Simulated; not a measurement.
An input meant for MnH(CO)5 (C5HMnO5) (charge 0, triplet; atoms displaced at random, 0.03 Å in each coordinate).

```yaml
crystal:
  periodic: [false, false, false]
  atoms:
    - {symbol: Mn, position_ang: [0.001470, -0.000253, 0.032868]}
    - {symbol: H, position_ang: [0.037478, 0.006516, 1.669256]}
    - {symbol: C, position_ang: [-0.001233, 0.004891, -1.743608]}
    - {symbol: O, position_ang: [-0.033313, 0.007969, -2.963471]}
    - {symbol: C, position_ang: [1.793650, -0.025369, 0.325985]}
    - {symbol: O, position_ang: [2.983846, -0.024314, 0.485496]}
    - {symbol: C, position_ang: [-1.817616, 0.008511, 0.297040]}
    - {symbol: O, position_ang: [-2.968649, 0.001538, 0.497810]}
    - {symbol: C, position_ang: [0.013480, 1.799030, 0.240622]}
    - {symbol: O, position_ang: [-0.099305, 2.980360, 0.510516]}
    - {symbol: C, position_ang: [0.005970, -1.776658, 0.308874]}
    - {symbol: O, position_ang: [0.024525, -2.942782, 0.512150]}
basis:
  gaussian: {orbitals: STO-3G}
magnetization: {spin_polarized: true, initial_magnetization: 2}
hamiltonian: {xc: {name: PBE0}, dispersion: d3bjatm}
multiplicity: 3
```

```sh
$ dft run in.yaml --threads 4 --pin off --events-out ev --progress --plain --max-ram 9574MiB
```

Output, abridged:

```
Error: YAML parse error: error: line 20 column 1: unknown field `multiplicity`, expected one of crystal, accuracy, basis, kpoints, hamiltonian, magnetization, projection, total_charge, correlation, batch, efield, external_charges, scf, relax, neb, saddle, md, ramp, phonons, dielectric, real_time, elastic, magnetic_configurations, gw, evaluate, workflow, output, checkpoint, execution
18 | magnetization: {spin_polarized: true, initial_magnetization: 2}
19 | hamiltonian: {xc: {name: PBE0}, dispersion: d3bjatm}
20 | multiplicity: 3
```

(1) Something in this input is off. What?

Results:

(1) The input holds a key that doesn't belong there (the spin goes under magnetization). The input was rejected before any iteration.

Time and hardware: the calculation behind this (12 atoms in its input) lasted 0.05 s of wall time on 4 threads of Intel Xeon 6975P-C. The host was shared, and the program was a development build.
